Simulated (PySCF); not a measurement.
# Telling isomers of C9H10 apart by NMR

- shieldings: GIAO PBE0/pcSseg-1
- coordinates at the GFN2-xTB level
- program: PySCF 2.14
- in vacuum, fast rotation and ring inversion assumed for equivalent nuclei, relativity neglected, a single conformation

Scale: $^{1}$H, $^{13}$C vs TMS (reference shieldings calculated alike). Where no couplings were computed, multiplicities follow the n + 1 count of equivalent neighbours, and m marks all less simple cases (inequivalent or close neighbours, rings, F or P nearby). Shifts are as computed. Against solution values, carbons near 30 ppm lie about +3 ppm off and those near 130 ppm about +5 ppm. Of 1211 compounds with measured shifts, 218 miss one by over three times the rms of a fit or turn the order of signals round; such compounds aren't used in these exercises.

(1) Tabulate the signals of `CC#C[C@@H]1C=C1C1CC1`, `C=C/C=C/C(=C)C#CC` and their relative energies.

(2) What is the quickest way to tell CC#C[C@@H]1C=C1C1CC1 from C=C/C=C/C(=C)C#CC?

Answers

(1) 
| SMILES | carbon types | δC | δH | E rel. (kcal/mol) |
| --- | --- | --- | --- | --- |
| CC#C[C@@H]1C=C1C1CC1 | 3×C 3×CH 2×CH2 1×CH3 | 137.4, 102.0, 92.6, 73.5, 14.8, 14.4, 10.9, 9.3, 4.8 | 6.26 (d, 1H), 2.15 (m, 1H), 1.99 (m, 1H), 1.92 (s, 3H), 1.12 (m, 1H), 1.08 (m, 1H), 0.81 (m, 1H), 0.70 (m, 1H) | 37.1 |
| C=C/C=C/C(=C)C#CC | 3×C 3×CH 2×CH2 1×CH3 | 145.3, 142.6, 140.6, 137.4, 131.7, 126.4, 98.4, 83.4, 5.6 | 6.96 (m, 1H), 6.70 (m, 1H), 6.33 (d, 1H), 5.80 (m, 1H), 5.66 (m, 1H), 5.65 (m, 1H), 5.52 (m, 1H), 2.26 (s, 3H) | 0.0 |

Energies are electronic energies at PBE0/pcSseg-1 on these geometries, without zero-point or thermal terms, each for the one conformer computed, which needn't be the lowest.

(2) Both give the same number of carbon signals, with the same numbers of each carbon type, so the positions decide. The first has a three-membered-ring carbon (CH2) at 14.8 ppm, the second a terminal =CH2 carbon at 131.7 ppm. Their most deshielded carbons lie at 137.4 and 145.3 ppm. In the proton spectra the most deshielded non-exchanging signals are 6.26 (d, 1H) and 6.96 (m, 1H).

Cost: of two timed runs behind this (PBE0/pcSseg-1 NMR shielding; inputs of 19 atoms), the shorter took 58 s of wall time and the longer 64 s, on one thread of Arm Neoverse N1. The hosts were shared, so the times are rough.
